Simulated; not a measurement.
Pulling on the Al1–H2 bond in AlH6N (SMILES N.[AlH3]) (multiplicity 1 held, fragments rigid). Energies count from the point at 1.597 Å.
Geometry at that point (charge 0, multiplicity 1):
```xyz
8

Al    -0.6463    -0.1085     0.4767
H      0.0671    -0.8154     1.7178
H     -1.0928     1.4142     0.6527
H     -1.5252    -1.0271    -0.4891
N      1.0080     0.1692    -0.7435
H      0.7469     0.6228    -1.6143
H      1.4448    -0.7187    -0.9734
H      1.7049     0.7502    -0.2863
```

Restricted levels (R-, RO-) in cc, def2 and unpolarised 6-31G sets keep to the state of the molecule at rest. Active spaces are followed from a long bond inwards. Levels need not reach the same state.

Correlated levels freeze the cores.

Run with Gaussian orbitals.

R-PBE/cc-pV(T+d)Z gives 102.94 kcal/mol for the energy at R = 5.109 Å.

### Question
Predict the shift from PBE, with its sign, for: R-r2SCAN/cc-pV(T+d)Z, R-B3LYP/cc-pV(T+d)Z, R-wB97X-V/cc-pV(T+d)Z, R-MP2/cc-pV(T+d)Z, R-CCSD(T)/cc-pV(T+d)Z, SC-NEVPT2 on CASSCF(2,2)/cc-pV(T+d)Z, FIC-MRCISD+Q on CASSCF(2,2)/cc-pV(T+d)Z.

### Answer
R-r2SCAN/cc-pV(T+d)Z 8.06; R-B3LYP/cc-pV(T+d)Z 9.61; R-wB97X-V/cc-pV(T+d)Z 32.13; R-MP2/cc-pV(T+d)Z 21.33; R-CCSD(T)/cc-pV(T+d)Z -29.65; SC-NEVPT2 on CASSCF(2,2)/cc-pV(T+d)Z -16.51; FIC-MRCISD+Q on CASSCF(2,2)/cc-pV(T+d)Z -12.45 kcal/mol. 4 of 7 lie above PBE; the widest gap is to R-wB97X-V/cc-pV(T+d)Z. At this distance restricted CCSD(T) has broken down (T1 = 0.15) and falls well below both multireference levels: its value is a failure of the method on a closed-shell reference, not the bond's true energy.

Doubts at one or more of the structures used: a restricted determinant that unrestricted orbitals would lower (R-PBE/cc-pV(T+d)Z, R-r2SCAN/cc-pV(T+d)Z, R-B3LYP/cc-pV(T+d)Z, R-wB97X-V/cc-pV(T+d)Z, R-MP2/cc-pV(T+d)Z, R-CCSD(T)/cc-pV(T+d)Z); other coupled-cluster roots lie near (R-CCSD(T)/cc-pV(T+d)Z); T1 above 0.05 (R-CCSD(T)/cc-pV(T+d)Z).
